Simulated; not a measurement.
Consider the hydrogenolysis of a B–F bond: `FB(CCl)[SiH2]S` + H₂ → `S[SiH2]BCCl` + H–F.

Computed with an electronic-structure code on PBE0-D4/def2-TZVP structures; ΔE is electronic, products minus reactants. CCSD(T)/CBS is the MP2 limit (def2-TZVPP, def2-QZVPP) plus CCSD(T) − MP2 in def2-TZVPP, frozen cores. This one scheme is used for every species. DFT in def2-TZVPP. B3LYP here is the variant with VWN-RPA as its local correlation; programs differ in this. Each species was taken in one conformer, which may not be the lowest. Close contacts that the SMILES don't draw, and that count in the energies: Cl···B 2.14 Å in `S[SiH2]BCCl`.

| level | ΔE (kJ/mol) |
| --- | --- |
| ωB97M-V | 111.4 |
| PBE0 | 102.2 |
| B3LYP | 116.6 |
| MP2/def2-TZVPP | 102.9 |
| SCS-MP2/def2-TZVPP | 107.6 |
| CCSD(T)/def2-TZVPP | 106.7 |
| HF/CBS(def2) | 122.2 |
| CCSD/CBS(def2) | 104.1 |

Task: What does CCSD(T)/CBS give? (Best estimate.)

Result: Computed: +103.2 kJ/mol. The listed levels differ from it by 8.2, -1.0, 13.4, -0.3, 4.4, 3.5, 19.0, 0.9 kJ/mol.

Largest T1 diagnostic among the species: 0.013.

From PBE to PBE0 (25 % exact exchange), in def2-TZVPP and without D4, ΔE moves by −3.5 kJ/mol. In def2-TZVPP, CCSD(T) changes the Hartree–Fock value by −15.7 kJ/mol (the triples alone add −0.9 kJ/mol) and MP2 changes it by −19.5 kJ/mol.

CCSD(T)/CBS has its own doubt, a few kJ/mol and more with outer-core shells, so smaller differences from it don't rank the levels.

Wall times of runs on species here (2 to 11 atoms): B97M-V/def2-TZVPP single point (2 runs), 0.15 to 0.45 s each on 2 threads; CCSD(T)/def2-TZVPP single point (4 runs), 0.1 s to 4.5 min each on 2 to 4 threads. They ran on Arm Neoverse V1 or Arm Neoverse V2 (where recorded). Some hosts were shared, and the program was a development build.
